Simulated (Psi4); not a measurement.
Cl3Si, charge +1, singlet, geometry from GFN2-xTB (a state made from the parent by changing its charge), atoms displaced at random by about 0.03 Å a coordinate; B3LYP/6-31G, gradient run with Psi4.

Input for Psi4:
```
memory 2 GB

molecule mol {
1 1
  Cl    1.923681   -0.468909   -0.037322
  Si   -0.032986   -0.004340   -0.005794
  Cl   -1.322471   -1.441163    0.011831
  Cl   -0.615087    1.820537    0.032317
symmetry c1
no_reorient
no_com
}

set basis 6-31g
set reference rks

gradient('b3lyp')
print_variables()
```

Q: Predict the main parts of the log of this Psi4 run.

A: 
```
gradient() will perform analytic gradient computation.

   => Loading Basis Set <=

    Name: 6-31G
    Role: ORBITAL
    Keyword: BASIS

         ---------------------------------------------------------
                                   SCF
               by Justin Turney, Rob Parrish, Andy Simmonett
                          and Daniel G. A. Smith
                              RKS Reference
         ---------------------------------------------------------

  ==> Geometry <==

    Molecular point group: c1
    Full point group: C1

    Geometry (in Angstrom), charge = 1, multiplicity = 1:

       Center              X                  Y                   Z               Mass
    ------------   -----------------  -----------------  -----------------  -----------------
         CL           1.923681000000    -0.468909000000    -0.037322000000    34.968852682000
         SI          -0.032986000000    -0.004340000000    -0.005794000000    27.976926534650
         CL          -1.322471000000    -1.441163000000     0.011831000000    34.968852682000
         CL          -0.615087000000     1.820537000000     0.032317000000    34.968852682000

  Running in c1 symmetry.

  Rotational constants: A =      0.08669  B =      0.08197  C =      0.04213 [cm^-1]
  Rotational constants: A =   2598.78812  B =   2457.29177  C =   1263.04126 [MHz]
  Nuclear repulsion =  329.262415872375584

  Charge       = 1
  Multiplicity = 1
  Electrons    = 64
  Nalpha       = 32
  Nbeta        = 32

  ==> Algorithm <==

  SCF Algorithm Type is DF.
  DIIS enabled.
  MOM disabled.
  Fractional occupation disabled.
  Guess Type is SAD.
  Energy threshold   = 1.00e-08
  Density threshold  = 1.00e-08
  Integral threshold = 1.00e-12

  ==> Primary Basis <==

  Basis Set: 6-31G
    Blend: 6-31G
    Number of shells: 28
    Number of basis functions: 52
    Number of Cartesian functions: 52
    Spherical Harmonics?: false
    Max angular momentum: 1

  ==> DFT Potential <==

   => LibXC <=

    Version 7.1.2
    S. Lehtola, C. Steigemann, M. J. T. Oliveira, and M. A. L. Marques,  SoftwareX 7, 1–5 (2018) (10.1016/j.softx.2017.11.002)

   => Composite Functional: B3LYP <=

    B3LYP Hyb-GGA Exchange-Correlation Functional

    P. J. Stephens, F. J. Devlin, C. F. Chabalowski, and M. J. Frisch,  J. Phys. Chem. 98, 11623 (1994) (10.1021/j100096a001)

    Deriv               =              1
    GGA                 =           TRUE
    Meta                =          FALSE

[...]
  @DF-RKS Final Energy: -1669.71489726241293
    Total Energy =                      -1669.7148972624129328
[...]
    Schwarz Cutoff:          1E-12
    Fitting Condition:       1E-10

   => Auxiliary Basis Set <=

  Basis Set: (6-31G AUX)
    Blend: CC-PVDZ-JKFIT
    Number of shells: 144
    Number of basis functions: 520
    Number of Cartesian functions: 520
    Spherical Harmonics?: false
    Max angular momentum: 3

  ==> DFT Potential <==

   => LibXC <=

    Version 7.1.2
    S. Lehtola, C. Steigemann, M. J. T. Oliveira, and M. A. L. Marques,  SoftwareX 7, 1–5 (2018) (10.1016/j.softx.2017.11.002)

   => Composite Functional: B3LYP <=

    B3LYP Hyb-GGA Exchange-Correlation Functional

    P. J. Stephens, F. J. Devlin, C. F. Chabalowski, and M. J. Frisch,  J. Phys. Chem. 98, 11623 (1994) (10.1021/j100096a001)

    Deriv               =              1
    GGA                 =           TRUE
    Meta                =          FALSE

    Exchange Hybrid     =           TRUE
    MP2 Hybrid          =          FALSE

   => Exchange Functionals <=

    0.0800   Slater exchange
    0.7200         Becke 88

   => Exact (HF) Exchange <=

    0.2000               HF

   => Correlation Functionals <=

    0.1900   Vosko, Wilk & Nusair (VWN5_RPA)
    0.8100   Lee, Yang & Parr

   => LibXC Density Thresholds  <==

    XC_HYB_GGA_XC_B3LYP:  1.00E-15

   => Molecular Quadrature <=

    Radial Scheme          =       TREUTLER
    Pruning Scheme         =           NONE
    Nuclear Scheme         =       TREUTLER

    Blocking Scheme        =         OCTREE
    BS radius alpha        =              1
    Pruning alpha          =              1
    Radial Points          =             75
    Spherical Points       =            302
    Total Points           =          84235
    Total Blocks           =            725
    Max Points             =            256
    Max Functions          =             48
    Weights Tolerance      =       1.00E-15

  -Total Gradient:
     Atom            X                  Y                   Z
    ------   -----------------  -----------------  -----------------
       1       -0.035020828392     0.006888713122     0.000797110514
       2       -0.047125722553     0.019755228458     0.001256671669
       3        0.055467220173     0.062070446167    -0.000490621814
       4        0.026567486551    -0.088809652927    -0.001566206965

  Variable Map:
  ----------------------------------------------------------------------------
[...]
  Array Variable Map:
  ----------------------------------------------------------------------------
[...]
[...]
```
